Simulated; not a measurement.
Input (PBE0/def2-SVP):

Input:
```yaml
crystal:
  periodic: [false, false, false]
  atoms:
    - {symbol: C, position_ang: [-0.62794851, 0.14455976, 0.02211786]}
    - {symbol: N, position_ang: [0.49295516, -0.32648534, -0.03155171]}
    - {symbol: H, position_ang: [-1.02369726, 1.16622664, 0.09804423]}
    - {symbol: H, position_ang: [1.34070217, 0.25181215, -0.00988943]}
basis:
  gaussian:
    orbitals: def2-SVP
hamiltonian:
  xc: {name: PBE0}
magnetization: {spin_polarized: true, initial_magnetization: 1}
```

Output:

```
WARN dft: RAYON_NUM_THREADS=1 ignored (pool sized by the plan → 1); use --threads N
Functional definition: PBE0
integrals: 0.01 GiB planned
395 factors; integrals over basis functions are off by at most 1.2e-3 eV
mean field: 0.10 GiB planned
mean field evaluation 1: about -2549.0486 eV, gradient 2.5e1 eV
mean field evaluation 2: about -2546.5832 eV, gradient 3.4e1 eV
mean field evaluation 4: about -2551.7357 eV, gradient 7.4e-1 eV
mean field evaluation 8: about -2551.7416 eV, gradient 4.9e-2 eV
mean field evaluation 16: about -2551.7417 eV, gradient 3.3e-5 eV
mean field -2551.74165043 eV, -93.7747760206 hartree, gradient 3.3e-5 eV, S^2 0.754823; 0 other end points of the search recorded, 0 dependent functions left out
reference -2551.74166632 eV, -93.7747766046 hartree; 8, 7 occupied and 30, 31 virtual orbitals, 395 factors
Total energy: -2551.74166632 eV, -93.7747766046 hartree
```
